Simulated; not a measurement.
Species: Ti IV. Configuration: [Ar] 3d1 (the NIST ground configuration). Method: non-relativistic Kohn-Sham, PBE, spin-unpolarised, spherical densities, point nucleus; computed with a radial shooting solver on a logarithmic mesh with Libxc functionals.

Normalised radial functions P(r) = r R(r), r in bohr:

r,3d
0.002982,0.0000
0.003417,0.0000
0.003883,0.0000
0.004449,0.0000
0.005056,0.0000
0.005793,0.0000
0.006584,0.0000
0.007543,0.0000
0.008573,0.0000
0.009822,0.0001
0.01116,0.0001
0.01279,0.0001
0.01454,0.0002
0.01665,0.0003
0.01893,0.0004
0.02169,0.0006
0.02465,0.0009
0.02824,0.0013
0.03209,0.0019
0.03677,0.0028
0.04212,0.0040
0.04788,0.0057
0.05485,0.0081
0.06234,0.0114
0.07142,0.0161
0.08118,0.0223
0.093,0.0311
0.1057,0.0422
0.1211,0.0578
0.1376,0.0770
0.1577,0.1032
0.1792,0.1344
0.2053,0.1754
0.2334,0.2222
0.2674,0.2810
0.3039,0.3448
0.3482,0.4206
0.3957,0.4976
0.4533,0.5823
0.5152,0.6611
0.5903,0.7391
0.6763,0.8054
0.7686,0.8506
0.8806,0.8744
1.001,0.8707
1.147,0.8379
1.303,0.7816
1.493,0.6988
1.697,0.6053
1.944,0.4971
2.21,0.3942
2.532,0.2906
2.877,0.2044
3.297,0.1296
3.747,0.0773
4.293,0.0401
4.879,0.0193
5.589,0.0077
6.353,0.0028
7.278,0.0008
8.272,0.0002
9.477,0.0000

3d: eigenvalue -34.879 eV, 0 radial nodes, <r> = 1.26 bohr, 90 % of the charge inside 2.08 bohr.

Timing: the run behind this took 0.12 s of wall time on one thread (processor not recorded).
